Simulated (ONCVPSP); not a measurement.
## PBE ONCV dataset for Nd, scalar-relativistic all-electron reference.

ONCVPSP 4.0.1 was run on this input:

```
# ATOM AND REFERENCE CONFIGURATION
# atsym  z   nc   nv     iexc    psfile
  Nd 60.00   11    2        4      upf
#
#   n    l    f
    1    0    2.00
    2    0    2.00
    2    1    6.00
    3    0    2.00
    3    1    6.00
    3    2   10.00
    4    0    2.00
    4    1    6.00
    4    2   10.00
    5    0    2.00
    5    1    6.00
    4    3    4.00
    6    0    2.00
#
# PSEUDOPOTENTIAL AND OPTIMIZATION
# lmax
    3
#
#   l,   rc,      ep,       ncon, nbas, qcut
    0    4.00    0.00    4    7    1.50
    1    3.85    0.06    4    8    2.40
    2    3.05    0.46    5    8    3.40
    3    1.30    0.00    4    9   14.10
#
# LOCAL POTENTIAL
# lloc, lpopt,  rc(5),   dvloc0
    3    5    1.30    0.00
#
# VANDERBILT-KLEINMAN-BYLANDER PROJECTORs
# l, nproj, debl
    0    2    3.30
    1    2    0.30
    2    2    3.10
    3    0    3.50
#
# MODEL CORE CHARGE
# icmod, fcfact, rcfact
    3    5.00    1.15
#
# LOG DERIVATIVE ANALYSIS
# epsh1, epsh2, depsh
   -2.00    5.00    0.02
#
# OUTPUT GRID
# rlmax, drl
    6.00    0.01
#
# TEST CONFIGURATIONS
# ncnf
    4
# nvcnf
#   n    l    f
    2
    4    3    4.00
    6    0    1.00
#
    2
    4    3    4.00
    6    0    0.00
#
    2
    4    3    3.00
    6    0    0.00
#
    3
    4    3    3.00
    6    0    1.00
    5    2    1.00
#
```

Command:

```bash
oncvpsp.x < Nd.dat > Nd.out
```

Resulting log (shortened: citation, most of the input echo, consistency checks and plot data are left out):

```
ONCVPSP  (Optimized Norm-Conservinng Vanderbilt PSeudopotential)
scalar-relativistic version 4.0.1

#   n    l    f        energy (Ha)
    1    0    2.00    -1.5950596E+03
    2    0    2.00    -2.5798917E+02
    2    1    6.00    -2.3061490E+02
    3    0    2.00    -5.5971809E+01
    3    1    6.00    -4.7340061E+01
    3    2   10.00    -3.5370641E+01
    4    0    2.00    -1.1130775E+01
    4    1    6.00    -8.3042634E+00
    4    2   10.00    -4.2877124E+00
    5    0    2.00    -1.4870208E+00
    5    1    6.00    -8.1176856E-01
    4    3    4.00    -6.4376688E-02
    6    0    2.00    -1.2869980E-01

Reference configufation results
  iterations    36
  all-electron total energy (Ha)   -9.62398475D+03

Begin loop to  construct optimized pseudo wave functions
and semi-local pseudopoentials for all angular momenta

   Wellstate for l =  0  n = 10
     eigenvalue =   3.1713
     asymptotic potential =   3.6713
     half-point radius =  6.2616

Calculating optimized projector #   1

 for l=   0

    Fraction of norm inside rc  0.434006
    Optimizing pswf for qcut=   1.50 a_B^-1,  ecut=   1.12 Ha
    Residual kinetic energy error=  2.09D-03 Ha

    Energy error per electron        Cutoff
         Ha          eV             Ha
         0.01000     0.27211        0.61
         0.00100     0.02721        1.80
         0.00010     0.00272        6.22
         0.00001     0.00027        7.65

Calculating optimized projector #   2

 for l=   0

    Fraction of norm inside rc  0.200572
    Optimizing pswf for qcut=   1.50 a_B^-1,  ecut=   1.12 Ha
    Residual kinetic energy error=  8.01D-01 Ha

    Energy error per electron        Cutoff
         Ha          eV             Ha
         0.01000     0.27211       10.64
         0.00100     0.02721       12.43
         0.00010     0.00272       18.90
         0.00001     0.00027       29.47

WARNING wellstate: moderately localized bound state found for n= 6 l=  1
WARNING scattering state with energy  0.05000000
WARNING will be used for the first projector

   Wellstate for l =  1  n =  7
     eigenvalue =   0.0500
     asymptotic potential =   0.5500
     half-point radius = 26.0669

   Wellstate for l =  1  n =  7
     eigenvalue =   0.3500
     asymptotic potential =   0.8500
     half-point radius =  8.1923

Calculating optimized projector #   1

 for l=   1

    Fraction of norm inside rc  0.073694
    Optimizing pswf for qcut=   2.40 a_B^-1,  ecut=   2.87 Ha
    Residual kinetic energy error=  1.34D-05 Ha

    Energy error per electron        Cutoff
         Ha          eV             Ha
         0.01000     0.27211        0.27
         0.00100     0.02721        0.77
         0.00010     0.00272        1.53
         0.00001     0.00027        4.39

Calculating optimized projector #   2

 for l=   1

    Fraction of norm inside rc  0.287685
    Optimizing pswf for qcut=   2.40 a_B^-1,  ecut=   2.87 Ha
    Residual kinetic energy error=  1.97D-03 Ha

    Energy error per electron        Cutoff
         Ha          eV             Ha
         0.01000     0.27211        1.88
         0.00100     0.02721        3.41
         0.00010     0.00272       14.53
         0.00001     0.00027       18.90

WARNING wellstate: localized bound state found for n= 5 l= 2
WARNING this state with energy -0.07047683
WARNING will be used for the first projector

   Wellstate for l =  2  n =  8
     eigenvalue =   3.0295
     asymptotic potential =   3.5295
     half-point radius =  4.7577

Calculating optimized projector #   1

 for l=   2

    Fraction of norm inside rc  0.524515
    Optimizing pswf for qcut=   3.40 a_B^-1,  ecut=   5.76 Ha
    Residual kinetic energy error=  1.02D-03 Ha

    Energy error per electron        Cutoff
         Ha          eV             Ha
         0.01000     0.27211        4.11
         0.00100     0.02721        5.80
         0.00010     0.00272       17.34
         0.00001     0.00027       22.48

Calculating optimized projector #   2

 for l=   2

    Fraction of norm inside rc  0.224186
    Optimizing pswf for qcut=   3.40 a_B^-1,  ecut=   5.76 Ha
    Residual kinetic energy error=  6.61D-02 Ha

    Energy error per electron        Cutoff
         Ha          eV             Ha
         0.01000     0.27211        7.17
         0.00100     0.02721       21.22
         0.00010     0.00272       29.55
         0.00001     0.00027       33.42

Calculating optimized projector #   1

 for l=   3

    Fraction of norm inside rc  0.714249
    Optimizing pswf for qcut=  14.11 a_B^-1,  ecut=  99.48 Ha
    Residual kinetic energy error=  9.00D-05 Ha

    Energy error per electron        Cutoff
         Ha          eV             Ha
         0.01000     0.27211       67.38
         0.00100     0.02721       78.05
         0.00010     0.00272       94.03

Construct Vanderbilt / Kleinmman-Bylander projectors

B matrix Hermiticity error, ll=   0
   1   2   -6.6970E-05

  Orthonormal projector coefficients  2.2372E+01  1.0372E+00

B matrix Hermiticity error, ll=   1
   1   2   -4.2893E-06

  Orthonormal projector coefficients  2.2943E+01  1.1017E+00

B matrix Hermiticity error, ll=   2
   1   2    9.3613E-05

  Orthonormal projector coefficients  2.2029E+01  2.0929E+00

Model core correction analysis
  based on d2Exc/dn_idn_j

d2excae - all-electron derivatives

   -1.703730D-02   -1.901086D-03
   -1.900620D-03   -2.552691D-02

d2excps - pseudofunction derivatives with no core correction

   -6.740774D-02   -2.845710D-03
   -2.845407D-03   -2.759769D-02

rms 2nd derivative error    2.521534E-02

rmatch, rhocmatch    2.9696    0.0651

Teter function model core charge with specified parameters

d2excps - pseudofunction derivatives with core correction

   -6.405384D-02   -2.210061D-03
   -2.209236D-03   -2.689119D-02

rms 2nd derivative error    2.351918E-02

Pseudoatom total energy   -8.922735

Diagnostic tests using Vanderbilt-Kleinman-Bylander pseudopotentials
  1 or more projectors used as specified by nproj input data

   l    rcore       rmatch      e in        delta e   norm test  slope test

   0   4.0050006   4.1266011  -0.1286998  -0.0000001   0.9999883   0.9999935
run_diag: lschvkbbe ERROR   2   3   0  60  3.17130021E+00  2.80417019E+00
   0   4.0050006   4.1266011   3.1713002  -0.3671300   0.9795084   0.2406507

   1   3.8638006   3.9811139   0.0500000   0.0000005   1.0000500   1.0000500
run_diag: lschvkbbe ERROR   2   2   1  60  3.49999995E-01  2.64999996E-01
   1   3.8638006   3.9811139   0.3500000  -0.0850000   0.0021602   0.0036809

   2   3.0598029   3.1527052  -0.0704768   0.0000001   1.0000109   1.0000103
   2   3.0598029   3.1527052   3.0295232   0.0000016   1.0000908   1.0000908

   3   1.3007152   1.3402077  -0.0643767   0.0000127   0.9999696   0.9999265

 Testing for bound ghosts
   n   l    E NL Schr. Eq   E Basis Diag.   E Cutoff

       0                      -12.841497     11.65  WARNING - GHOST(-)
       0                       -2.079103     11.65  WARNING - GHOST(-)
   1   0       -0.128700       -0.128283     11.65

       1                       -4.191808     20.13  WARNING - GHOST(-)
       1                       -0.504485     20.13  WARNING - GHOST(-)
   2   1       -0.045250       -0.040345     20.13

   3   2       -0.070477       -0.068274     36.74

 Testing for highly-localized positive-energy ghosts
       l    <radius>/rc     E Basis Diag.   E Cutoff

       0        0.672125        3.710375     11.65  WARNING - GHOST(+)

       1        0.544396        9.075925     20.13  WARNING - GHOST(+)

       1        0.979945       18.852746     20.13  WARNING - GHOST(+)

       2        0.645876        6.999462     36.74  WARNING - GHOST(+)

       2        0.480455       21.336182     36.74  WARNING - GHOST(+)

Test configuration 0

   n   l     f        eae           eps        diff
   1   0  2.0000-1595.05963554
   2   0  2.0000 -257.98917174
   2   1  6.0000 -230.61490311
   3   0  2.0000  -55.97180871
   3   1  6.0000  -47.34006124
   3   2 10.0000  -35.37064077
   4   0  2.0000  -11.13077455
   4   1  6.0000   -8.30426339
   4   2 10.0000   -4.28771236
   5   0  2.0000   -1.48702078
   5   1  6.0000   -0.81176856
   4   3  4.0000   -0.06437669   -0.06436396    1.27D-05
   6   0  2.0000   -0.12869980   -0.12869993   -1.32D-07

    Total energies and differences
      AE_ref= -9.62398475D+03  AE_tst= -9.62398475D+03  dif=  0.00D+00
      PS_ref= -8.92273522D+00  PS_tst= -8.92273522D+00  dif=  5.33D-15
      PSP excitation error= -5.33D-15

Test configuration 1

   n   l     f        eae           eps        diff
   1   0  2.0000-1595.27747701
   2   0  2.0000 -258.20594581
   2   1  6.0000 -230.83182339
   3   0  2.0000  -56.18716517
   3   1  6.0000  -47.55544773
   3   2 10.0000  -35.58615903
   4   0  2.0000  -11.34663090
   4   1  6.0000   -8.52032069
   4   2 10.0000   -4.50410251
   5   0  2.0000   -1.70631656
   5   1  6.0000   -1.03057301
   4   3  4.0000   -0.28104706   -0.28305006   -2.00D-03
   6   0  1.0000   -0.30128733   -0.30067320    6.14D-04

    Total energies and differences
      AE_ref= -9.62398475D+03  AE_tst= -9.62377116D+03  dif=  2.14D-01
      PS_ref= -8.92273522D+00  PS_tst= -8.70939199D+00  dif=  2.13D-01
      PSP excitation error=  2.46D-04

Test configuration 2

   n   l     f        eae           eps        diff
   1   0  2.0000-1595.53513128
   2   0  2.0000 -258.46193054
   2   1  6.0000 -231.08799272
   3   0  2.0000  -56.44119771
   3   1  6.0000  -47.80951793
   3   2 10.0000  -35.84041023
   4   0  2.0000  -11.60115973
   4   1  6.0000   -8.77507814
   4   2 10.0000   -4.75921651
   5   0  2.0000   -1.96352089
   5   1  6.0000   -1.28557034
   4   3  4.0000   -0.53560608   -0.53430008    1.31D-03

    Total energies and differences
      AE_ref= -9.62398475D+03  AE_tst= -9.62337475D+03  dif=  6.10D-01
      PS_ref= -8.92273522D+00  PS_tst= -8.31942578D+00  dif=  6.03D-01
      PSP excitation error=  6.69D-03

Test configuration 3

psatom: WARNING lschvkbb convergence error n,l,iter=   4   3   3
ea(ii),et,emin,emax -6.436396E-02 -7.080035E-02 -7.080035E-02 -7.080035E-02
run_config: WARNING for fully non-local PS atom, stg. 1
 WARNING no output for configuration 4

Test configuration 4

psatom: WARNING lschvkbb convergence error n,l,iter=   4   3   3
ea(ii),et,emin,emax -6.436396E-02 -7.080035E-02 -7.080035E-02 -7.080035E-02
run_config: WARNING for fully non-local PS atom, stg. 1
 WARNING no output for configuration 5
```

Note: ghosts flagged at negative energy: s at -349.4 eV, s at -56.6 eV, p at -114.1 eV, p at -13.7 eV; GHOST(+) flagged for s at 101.0 eV, d at 190.5 eV, p at 247.0 eV, p at 513.0 eV, d at 580.6 eV. A true bound ghost makes a file unfit for plane-wave use.

The run took about 4.1 s on one core of a shared server CPU.
